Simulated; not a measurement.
Problem. The mean radii <r> (bohr) of the occupied orbitals of an atom or ion are listed with their occupations. All-electron calculation, Dirac Kohn-Sham, PBEsol, spin-unpolarised, spherical densities, finite nucleus; Fermi nuclear charge, rms radius of each element as measured or else 0.836 A^(1/3) + 0.57 fm. Program: a radial shooting solver on a logarithmic mesh with Libxc functionals.

orbital  occ.      <r>
1s1/2       2  0.01389
2s1/2       2  0.05752
2p1/2       2  0.04661
2p3/2       4  0.05670
3s1/2       2   0.1489
3p1/2       2   0.1399
3p3/2       4   0.1575
3d3/2       4   0.1359
3d5/2       6   0.1411
4s1/2       2   0.3090
4p1/2       2   0.3052
4p3/2       4   0.3339
4d3/2       4   0.3232
4d5/2       6   0.3311
4f5/2       2   0.3035

Name the element and its charge. Open shells, if any, fill j = l - 1/2 first.

Solution. Z = 91, protactinium, charge +43: Pa43+ in [Kr] 4d10 4f2. The 1s radius gives Z: for a bare nucleus <r> = (2 gamma + 1)/(2Z) with gamma = sqrt(1 - (Z/c)^2), 0.01371 bohr for Z = 91, and screening makes it slightly larger (0.01389 here). The occupations add up to 48, and the charge is Z minus that.

Timing: the run behind this needed 0.12 s of wall time on one thread (processor not recorded).
